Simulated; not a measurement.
Consider the substitution at a C–C bond: `C[CH]1[CH2][GeH2]1` + CH₃SH → `CSC` + `[CH2]1[CH2][GeH2]1`.

Gas-phase electronic energies from the program, PBE0-D4/def2-TZVP geometries. CBS: MP2 limit from def2 TZ/QZ plus the TZ coupled-cluster correction, frozen cores. This one scheme is used for every species. DFT in def2-TZVPP. B3LYP here is the variant with VWN-RPA as its local correlation; programs differ in this. For Ge outer-core shells are correlated without core-valence functions, which leaves a few kJ/mol of doubt a bond. Scalar relativity is left out up to krypton.

```
             level  ΔE (kJ/mol)
          B3LYP-D4          4.2
           ωB97X-V          3.7
            r2SCAN          2.6
CCSD(T)/def2-TZVPP          8.1
```

(1) What does CCSD(T)/CBS give? (Best estimate.)

Largest T1 diagnostic among the species: 0.011.

Results:

(1) The calculation gave: +6.5 kJ/mol. The listed levels differ from it by -2.3, -2.8, -3.9, 1.6 kJ/mol.

In def2-TZVPP, CCSD(T) changes the Hartree–Fock value by +4.7 kJ/mol (the triples alone add −0.1 kJ/mol) and MP2 changes it by +4.1 kJ/mol.

CCSD(T)/CBS has its own doubt, a few kJ/mol and more with outer-core shells, so smaller differences from it don't rank the levels.

Wall times of runs on species here (6 to 12 atoms): PBE0-D4/def2-TZVPP single point (4 runs), 0.35 to 3.5 s each; PBE0-D4/def2-TZVP vibrational analysis (3 runs), 7.5 s to 2.1 min each. They ran on 2 to 4 threads of Arm Neoverse V1 or Intel Xeon 6975P-C (where recorded). Some hosts were shared with other jobs. The program was a development build.
